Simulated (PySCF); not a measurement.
CClF₂NOSi, SMILES F[Si](N=C=O)(F)Cl.

The structure is a stationary point at B3LYP-D3(BJ)/def2-SVP. The values are those of a single conformer.

Two levels are set side by side: TDDFT-PBE/def2-SVPD (PySCF) and TDDFT-ωB97X/def2-SVPD (PySCF). Vertical, same geometry. The lowest singlet is HOMO→LUMO+1 81 %, HOMO−1→LUMO 18 % with PBE and HOMO→LUMO+2 45 %, HOMO−1→LUMO+1 35 % with the other functional; states are paired by order. Differences are taken from unrounded values.

```json
[
 {"quantity": "lowest singlet excitation (eV)", "TDDFT-ωB97X": "7.42", "TDDFT-PBE": "6.98", "TDDFT-PBE minus TDDFT-ωB97X": "-0.44"},
 {"quantity": "lowest triplet excitation (TDA) (eV)", "TDDFT-ωB97X": "6.77", "TDDFT-PBE": "6.39", "TDDFT-PBE minus TDDFT-ωB97X": "-0.38"},
 {"quantity": "first bright state (f over 0.05) (eV)", "TDDFT-ωB97X": "9.14", "TDDFT-PBE": "7.82", "TDDFT-PBE minus TDDFT-ωB97X": "-1.32"},
 {"quantity": "its oscillator strength", "TDDFT-ωB97X": "0.09", "TDDFT-PBE": "0.06", "TDDFT-PBE minus TDDFT-ωB97X": "-0.03"}
]
```

Functionals without exact exchange tend to place singlet excitations lower, as here. Differences between two approximate levels are no errors against the true value.

Rough cost on one machine, each run with all the roots and properties that it gave: TDDFT-ωB97X against TDDFT-PBE about 8 times.
